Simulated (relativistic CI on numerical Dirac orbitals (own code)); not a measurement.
# Radial parameters of Ts⁶¹⁺

These numbers are calculated, not measured: Dirac-Coulomb-Breit CI, orbitals from a KLI potential per configuration, QED by a radiative potential, unscaled Slater integrals (own radial code, finite nucleus).

Slater integrals F^k, G^k are unscaled and averaged over j, outside the closed core [Ar] 3d10; ζ comes from projecting the Hamiltonian with its Breit term on Σ l·s of the shell.

- 4s²4p⁶4d¹⁰4f¹⁰: F^2(4f,4f) = 485000, F^4(4f,4f) = 318230, F^6(4f,4f) = 233420, ζ(4f) = 117490 cm⁻¹; <r>(4f) = 0.2195, <r^2>(4f) = 0.05471 (bohr units).
- 4s²4p⁶4d⁹4f¹¹: ζ(4d) = 539800, F^2(4f,4f) = 484440, F^4(4f,4f) = 317840, F^6(4f,4f) = 233130, F^2(4d,4f) = 423030, F^4(4d,4f) = 274010, G^1(4d,4f) = 420320, G^3(4d,4f) = 293120, G^5(4d,4f) = 216330, ζ(4f) = 116920 cm⁻¹; <r>(4d) = 0.237, <r^2>(4d) = 0.0645, <r>(4f) = 0.2197, <r^2>(4f) = 0.05482 (bohr units).
- 4s²4p⁶4d⁸4f¹²: F^2(4d,4d) = 418500, F^4(4d,4d) = 284140, ζ(4d) = 539500, F^2(4f,4f) = 483890, F^4(4f,4f) = 317450, F^6(4f,4f) = 232830, F^2(4d,4f) = 422830, F^4(4d,4f) = 273900, G^1(4d,4f) = 420500, G^3(4d,4f) = 293140, G^5(4d,4f) = 216310, ζ(4f) = 116360 cm⁻¹; <r>(4d) = 0.2372, <r^2>(4d) = 0.06456, <r>(4f) = 0.2199, <r^2>(4f) = 0.05492 (bohr units).

Give the Racah parameters of the d shell in 4s²4p⁶4d⁸4f¹².

B = F²/49 − 5F⁴/441 = 5319 cm⁻¹ and C = 35F⁴/441 = 22550 cm⁻¹.

Averages of the first 10 configurations, taken without configuration mixing, which lowers the lowest level and can move excited configurations by several eV; other configurations of the list can lie among them:

```json
{"Configuration": "4s²4p⁶4d¹⁰4f¹⁰", "Parity": "even", "States": "1001", "Average energy above the lowest level (eV)": "106.0"}
{"Configuration": "4s²4p⁶4d⁹4f¹¹", "Parity": "odd", "States": "3640", "Average energy above the lowest level (eV)": "705.3"}
{"Configuration": "4s²4p⁶4d⁸4f¹²", "Parity": "even", "States": "4095", "Average energy above the lowest level (eV)": "1309.3"}
{"Configuration": "4s²4p⁶4d¹⁰4f⁹5s", "Parity": "odd", "States": "4004", "Average energy above the lowest level (eV)": "685.7"}
{"Configuration": "4s²4p⁶4d¹⁰4f⁸5s²", "Parity": "even", "States": "3003", "Average energy above the lowest level (eV)": "1284.2"}
{"Configuration": "4s²4p⁵4d¹⁰4f¹¹", "Parity": "even", "States": "2184", "Average energy above the lowest level (eV)": "1563.0"}
{"Configuration": "4s²4p⁴4d¹⁰4f¹²", "Parity": "even", "States": "1365", "Average energy above the lowest level (eV)": "3021.7"}
{"Configuration": "4s4p⁶4d¹⁰4f¹¹", "Parity": "odd", "States": "728", "Average energy above the lowest level (eV)": "2529.4"}
{"Configuration": "4s²4p⁵4d⁹4f¹²", "Parity": "odd", "States": "5460", "Average energy above the lowest level (eV)": "2162.6"}
{"Configuration": "4p⁶4d¹⁰4f¹²", "Parity": "even", "States": "91", "Average energy above the lowest level (eV)": "4958.5"}
```

Time and hardware: the calculation behind this took 1.2 s (wall time) on one thread (processor not recorded).
